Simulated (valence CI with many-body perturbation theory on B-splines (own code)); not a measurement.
## E1 line list for Ts CXII

Method: valence CI with perturbative core correlation (CI+MBPT): four valence electrons over a frozen Dirac-Fock core [He], radial functions for each j: 11 s, 11 p, 10 d, 8 f, 5 g, 2 h, with the one-electron correlation potential Σ1 (screened to all orders), the two-electron term Σ2, the three-electron term Σ3, Breit, model QED; selected single and double excitations, second order for the rest, scaled by the run's own slope (own B-spline code, finite nucleus).

The last digits are not significant, and no measured levels were compared; by estimate large intervals hold to a few tenths of a per cent, small ones and those within an open d or f shell to about a per cent. Among the levels kept, up to 1500 cm⁻¹ of a level comes from second order outside the variational space, and about a tenth of that is noise between levels of different J, which matters for small intervals. The start configuration was taken from a lighter ion of the sequence.

Lines 201 to 250 of 388 in falling wavelength, among levels below 3548.5 Ry, chosen from the strongest by gf and those to the six lowest levels. Wavelengths and rates use the calculated energies. Electric multipoles are in the length gauge with retardation, E1 and E2 with the static RPA response of the core. Weak lines are less certain than strong ones. Lines between different terms over intervals too small for the method are left out, as are lines whose strength nearly cancels. The highest levels of a list are the least certain.

Levels are named by their leading jj configuration (3d3/2^4 stands for four electrons in 3d with j = 3/2), which in mixed levels can hold well under half, so a name can repeat and another be missing. Letters in brackets count levels of one name in rising energy.

```
λ vac (nm)                   Upper                       Lower   A (s⁻¹)  log gf  Branch %
    0.1316  (2s^2 2p1/2 3d3/2) J=2       (2p1/2^2 2p3/2^2) J=2  8.63e+07   -6.95       0.0
    0.1313  (2s^2 2p1/2 3d3/2) J=1       (2p1/2^2 2p3/2^2) J=2  3.75e+08   -6.54       0.0
    0.1287  (2s 2p1/2^2 3p3/2) J=1       (2p1/2^2 2p3/2^2) J=0  4.56e+10   -4.47       0.0
    0.1272  (2s 2p1/2^2 3p3/2) J=2       (2p1/2^2 2p3/2^2) J=2  7.33e+08   -6.05       0.0
    0.1271     (2p1/2 2p3/2^3) J=1         (2s^2 2p1/2 3s) J=1  8.68e+04  -10.20       0.0
    0.1271     (2p1/2 2p3/2^3) J=1         (2s^2 2p1/2 3s) J=0  2.71e+04  -10.71       0.0
    0.1270     (2p1/2 2p3/2^3) J=2         (2s^2 2p1/2 3s) J=1  3.26e+05   -9.40       0.0
    0.1270  (2s 2p1/2^2 3p3/2) J=1       (2p1/2^2 2p3/2^2) J=2  9.53e+10   -4.16       0.0
    0.1265  (2s^2 2p1/2 3p3/2) J=2  (2s 2p1/2 2p3/2^2) J=1 [b]  5.02e+09   -5.22       0.0
    0.1265  (2s^2 2p1/2 3p3/2) J=2  (2s 2p1/2 2p3/2^2) J=1 [a]  3.07e+10   -4.43       0.0
    0.1265  (2s^2 2p1/2 3p3/2) J=1  (2s 2p1/2 2p3/2^2) J=1 [b]  2.06e+10   -4.83       0.0
    0.1264  (2s^2 2p1/2 3p3/2) J=1  (2s 2p1/2 2p3/2^2) J=1 [a]  1.27e+09   -6.04       0.0
    0.1264  (2s^2 2p1/2 3p3/2) J=2  (2s 2p1/2 2p3/2^2) J=2 [b]  1.24e+10   -4.83       0.0
    0.1264  (2s^2 2p1/2 3p3/2) J=1  (2s 2p1/2 2p3/2^2) J=2 [b]  7.76e+08   -6.25       0.0
    0.1260  (2s^2 2p1/2 3p3/2) J=1      (2s 2p1/2 2p3/2^2) J=0  2.29e+10   -4.79       0.0
    0.1237  (2s^2 2p1/2 3p3/2) J=2      (2s 2p1/2 2p3/2^2) J=3  5.94e+10   -4.17       0.0
    0.1234  (2s^2 2p1/2 3p3/2) J=2  (2s 2p1/2 2p3/2^2) J=2 [a]  3.39e+09   -5.41       0.0
    0.1233  (2s^2 2p1/2 3p3/2) J=1  (2s 2p1/2 2p3/2^2) J=2 [a]  6.62e+10   -4.34       0.0
    0.1210  (2s^2 2p1/2 3d5/2) J=3       (2p1/2^2 2p3/2^2) J=2  5.83e+06   -8.05       0.0
    0.1210  (2s^2 2p1/2 3d5/2) J=2       (2p1/2^2 2p3/2^2) J=2  2.43e+07   -7.57       0.0
    0.1199  (2s^2 2p1/2 3d3/2) J=1          (2s^2 2p3/2^2) J=0  9.79e+08   -6.20       0.0
    0.1197  (2s 2p1/2^2 3d3/2) J=2  (2s 2p1/2 2p3/2^2) J=1 [b]  1.10e+09   -5.93       0.0
    0.1197  (2s 2p1/2^2 3d3/2) J=1  (2s 2p1/2 2p3/2^2) J=1 [b]  3.07e+09   -5.70       0.0
    0.1197  (2s 2p1/2^2 3d3/2) J=2  (2s 2p1/2 2p3/2^2) J=1 [a]  4.77e+07   -7.29       0.0
    0.1197  (2s 2p1/2^2 3d3/2) J=1  (2s 2p1/2 2p3/2^2) J=1 [a]  2.97e+09   -5.72       0.0
    0.1196  (2s 2p1/2^2 3d3/2) J=2  (2s 2p1/2 2p3/2^2) J=2 [b]  1.25e+08   -6.87       0.0
    0.1196  (2s 2p1/2^2 3d3/2) J=1  (2s 2p1/2 2p3/2^2) J=2 [b]  2.94e+09   -5.72       0.0
    0.1193  (2s 2p1/2^2 3d3/2) J=1      (2s 2p1/2 2p3/2^2) J=0  4.25e+08   -6.57       0.0
    0.1187  (2s^2 2p1/2 3d3/2) J=2          (2s^2 2p3/2^2) J=2  7.42e+09   -5.11       0.0
    0.1184  (2s^2 2p1/2 3d3/2) J=1          (2s^2 2p3/2^2) J=2  2.50e+08   -6.80       0.0
    0.1172  (2s 2p1/2^2 3d3/2) J=2      (2s 2p1/2 2p3/2^2) J=3  2.13e+09   -5.66       0.0
    0.1169  (2s 2p1/2^2 3d3/2) J=2  (2s 2p1/2 2p3/2^2) J=2 [a]  7.81e+09   -5.10       0.0
    0.1169  (2s 2p1/2^2 3d3/2) J=1  (2s 2p1/2 2p3/2^2) J=2 [a]  5.12e+08   -6.50       0.0
    0.1163  (2s 2p1/2^2 3p3/2) J=1          (2s^2 2p3/2^2) J=0  5.07e+08   -6.51       0.0
    0.1151  (2s 2p1/2^2 3p3/2) J=2          (2s^2 2p3/2^2) J=2  1.29e+07   -7.89       0.0
    0.1149  (2s 2p1/2^2 3p3/2) J=1          (2s^2 2p3/2^2) J=2  1.89e+09   -5.95       0.0
    0.1124  (2s^2 2p1/2 4p1/2) J=1      (2s 2p1/2^2 3p1/2) J=0  1.50e+12   -3.07       0.1
    0.1123     (2s^2 2p1/2 4s) J=1         (2s 2p1/2^2 3s) J=0  2.07e+12   -2.93       0.1
    0.1122  (2s^2 2p1/2 4p1/2) J=1      (2s 2p1/2^2 3p1/2) J=1  2.58e+11   -3.83       0.0
    0.1118  (2s^2 2p1/2 4p1/2) J=0      (2s 2p1/2^2 3p1/2) J=1  3.94e+11   -4.13       0.0
    0.1113     (2s^2 2p1/2 4s) J=0         (2s 2p1/2^2 3s) J=1  3.29e+12   -3.21       0.2
    0.1112     (2s^2 2p1/2 4s) J=1         (2s 2p1/2^2 3s) J=1  4.02e+10   -4.65       0.0
    0.1110  (2s 2p1/2^2 3d5/2) J=3  (2s 2p1/2 2p3/2^2) J=2 [b]  2.94e+08   -6.42       0.0
    0.1108  (2s 2p1/2^2 3d5/2) J=2  (2s 2p1/2 2p3/2^2) J=1 [b]  3.15e+08   -6.54       0.0
    0.1108  (2s 2p1/2^2 3d5/2) J=2  (2s 2p1/2 2p3/2^2) J=1 [a]  2.45e+08   -6.65       0.0
    0.1107  (2s 2p1/2^2 3d5/2) J=2  (2s 2p1/2 2p3/2^2) J=2 [b]  1.23e+09   -5.95       0.0
    0.1100  (2s^2 2p1/2 3d5/2) J=3          (2s^2 2p3/2^2) J=2  4.06e+08   -6.29       0.0
    0.1100  (2s^2 2p1/2 3d5/2) J=2          (2s^2 2p3/2^2) J=2  2.33e+09   -5.68       0.0
    0.1094     (2s^2 2p1/2 4s) J=1      (2s^2 2p1/2 3p1/2) J=0  5.74e+13   -1.51       2.8
    0.1089  (2s 2p1/2^2 3d5/2) J=3      (2s 2p1/2 2p3/2^2) J=3  1.47e+09   -5.74       0.0
```

The run behind this needed 2.1 min of wall time on one thread of Intel Xeon Platinum 8259CL (Skylake/Cascade Lake). The host was shared with other jobs.
